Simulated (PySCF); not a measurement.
These 2 structures share the formula C5H16BN. Theory: PBE0-D3(BJ)/def2-SVP geometry optimisation, gas phase (PySCF 2.14.0). One conformer each; no zero-point energy, no entropy. No frequencies were run at this level. Point groups hold within 0.08 Å.

**Question.** Order them by energy at this level, lowest first, and give relative energies in kcal/mol.
A. `[BH3-:1][N+:2]([CH3:3])([CH3:4])[CH2:5][CH2:6][CH3:7]` with B1–N2–C5–C6 179°, N2–C5–C6–C7 180°
B. `[CH3:1][CH2:2][C:3]([CH3:4])([CH3:5])[BH2-:6][NH3+:7]` with C1–C2–C3–C4 180°, C2–C3–B6–N7 54°

**Answer.** B (0.0), A (17.9).

As drawn, the lower has an N–H bond, which the higher lacks.

```
               SMILES      E (Eh)  E rel (kcal/mol)  dipole (D)  point group     A, B, C (MHz)
CCC(C)(C)[BH2-][NH3+]  -279.25083               0.0        5.02           C1  2504, 2179, 1640
  [BH3-][N+](C)(C)CCC  -279.22232              17.9        5.36            –  4201, 1451, 1421
```

Of two timed runs behind this (PBE0-D3(BJ)/def2-SVP geometry optimisation; inputs of 23 atoms), the shorter took 58 s of wall time and the longer 79 s, on one thread (processor not recorded).
